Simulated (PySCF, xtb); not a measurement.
Al(H)2(Cl)(SH2) (AlClH4S), SMILES S.[AlH2][Cl] (of its parts, which are bonded in the computed structure), neutral, multiplicity 1.

Harmonic wavenumbers (cm⁻¹) from GFN2-xTB run with xtb at its own minimum, in rising order: 89, 118, 230, 275, 340, 420, 464, 532, 627, 780, 1123, 1780, 1783, 2406, 2410.

Question: What does B3LYP-D3(BJ)/def2-TZVP in PySCF 2.14.0 give at its own minimum? (Estimate from the structure and the level; the computed values follow.)

Answer: 110, 116, 220, 297, 433, 486, 518, 584, 668, 770, 1204, 1936, 1941, 2671, 2681. Paired by order, the mean absolute difference is 87 cm⁻¹ and the zero-point energies are 19.1 and 20.9 kcal/mol.
